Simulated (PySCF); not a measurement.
Bond energies at PBE/def2-SVP beside a composite method

PySCF, lowest determinants of a PBE0 search. The composite is CCSD(T) extrapolated to the basis-set limit from two correlation-consistent sets, with core-valence (CV) and scalar-relativistic (SR) terms as its label shows; it has no spin–orbit coupling and nothing beyond (T).

| species | state (unpaired electrons) | De PBE (eV) | De composite (eV) | composite | dissociates to |
| --- | --- | --- | --- | --- | --- |
| RbNa | singlet (closed shell) | 0.67 | 0.62 | CCSD(T)/CBS(DT) | Rb + Na |
| RbCl | singlet (closed shell) | 4.14 | 4.32 | CCSD(T)/CBS(DT)+CV | Rb + Cl |
| ZnO | triplet (σ ↑, π ↑) | 1.70 | 1.24 | CCSD(T)/CBS(DT) | Zn + O |
| P2 | singlet (closed shell) | 5.17 | 5.05 | CCSD(T)/CBS(TQ)+CV+SR | P + P |
| At2 | singlet (closed shell) | 1.92 | 1.81 | CCSD(T)/CBS(TQ) | At + At |
| AsF | triplet (π ↑↑) | 4.53 | 4.12 | CCSD(T)/CBS(DT) | As + F |
| N2 | singlet (closed shell) | 10.56 | 9.89 | CCSD(T)/CBS(TQ)+CV+SR | N + N |
| AlCl⁺ | doublet (σ ↑) | 2.21 | 1.96 | CCSD(T)/CBS(TQ)+CV+SR | Al⁺ + Cl |

Q: Does PBE bind more or less than the composite, by how much on average, and where is the difference largest?

A: PBE/def2-SVP binds more on average, method and basis taken together: the mean signed difference is +0.24 eV and the mean absolute one 0.28 eV; it is largest for N2 (+0.67 eV).

The molecules are drawn from runs that passed checks on state, spin purity and fit, so the hardest cases are missing and the errors look smaller than over all diatomics.

Correlated steps freeze the inner cores (2 to 19 orbitals); shallow outer-core shells are correlated. Closed-shell solutions of metal pairs were not tested for spin polarisation, which can lower them a little. These are scalar-relativistic numbers at best; spin–orbit coupling would shift them, the dissociation energy most. For an ion De counts to the pair picked by the measured ionisation energies or electron affinities, which need not be the lowest pair at this level. Where the molecule has an RHF reference, its open-shell atoms are computed with UHF. States were picked by a PBE0 search and need not be the measured ground states.
